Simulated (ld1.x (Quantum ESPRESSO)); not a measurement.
# Scattering properties, RRKJ potential for Bk

- Element: berkelium (Bk)
- Generator: ld1.x (Quantum ESPRESSO) 7.5
- Type: norm-conserving RRKJ (Kleinman–Bylander form)
- Functional: PBE
- Relativity: scalar-relativistic
- Frozen core: [Xe] 4f14 5d10 5f8
- Valence charge: 11
- Reference configuration: 6s2 6p6 6d1 7s2 7p0
- Partial waves: 6p (bound): rc 2.20 bohr; 6d (bound): rc 4.05 bohr; 6s (bound): rc 1.55 bohr
- Local potential: the s channel
- Core correction: none
- rho0: 0.01

Occupied shells without a wave of their own: 7s. They enter only through the test configuration that unscreens the potential.

The phase is arctan(r·u′/u) with u = r·R(r), unwrapped; energies in Ry, scanned from -6 to 5 Ry. A pole is an energy at which the radial function vanishes at the test radius. The pseudo phase is shifted by a multiple of π to meet the all-electron one at the reference energy, and phase errors are pseudo minus all-electron; the curves can meet again beyond the range given. Levels narrower than the energy grid can be missing from the lists of poles. n/a: not evaluated, since a narrow level or a reset projector energy made the automatic matching unsafe.

| channel | radius (bohr) | reference energy (Ry) | poles, all-electron | poles, pseudo | unbroken range about the reference energy with phases within 0.05 rad | phase error 1 Ry above the reference energy (rad) |
| --- | --- | --- | --- | --- | --- | --- |
| s | 4.40 | -4.27 | 0.08, 3.05 | 0.05, 2.88 | below -0.6 | +0.000 |
| p | 4.40 | -1.95 | 0.89, 4.22 | 0.86, 3.98 | n/a | n/a |
| d | 4.40 | -0.14 | 0.04, 2.24 | 0.04, 2.54 | below 0.7 | +0.200 |

Phases in the d channel:

```csv
E (Ry),all-electron,pseudo
-6.00,1.478,1.478
-5.48,1.473,1.473
-4.96,1.468,1.468
-4.44,1.462,1.462
-3.92,1.455,1.455
-3.40,1.446,1.446
-2.88,1.435,1.435
-2.36,1.420,1.420
-1.84,1.399,1.399
-1.32,1.365,1.365
-0.80,1.293,1.293
-0.28,0.708,0.711
0.24,-1.738,-1.732
0.76,-2.284,-2.188
1.28,-4.333,-4.203
1.80,-4.626,-4.581
2.32,-4.724,-4.684
2.84,-4.803,-4.746
3.36,-4.939,-4.805
3.88,-6.000,-4.896
4.40,-7.604,-5.210
4.92,-7.758,-7.254
```

Run time: the run behind this took 3.9 s of wall time on one thread (processor not recorded).
